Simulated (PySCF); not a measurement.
Fm: excitation energy

Fm [Rn] 5f12 7s2 (high-spin determinant) → Fm [Rn] 5f13 7s1 (3F), as a difference of total energies. Computed with PySCF 2.14 in cc-pVDZ-X2C (9s8p6d4f1g, 100 functions), with scalar relativity by spin-free X2C-1e. The calculations carry no spin-orbit coupling.

```
 method  excitation energy (cm⁻¹)
    UHF                     38213
wB97X-V                     19709
   BLYP                     17259
```

In the upper state the promoted electron has a positive orbital energy at BLYP, so the basis confines it.

One determinant can mix LS terms or lose the atom's symmetry, so its energy needn't be that of a pure term.
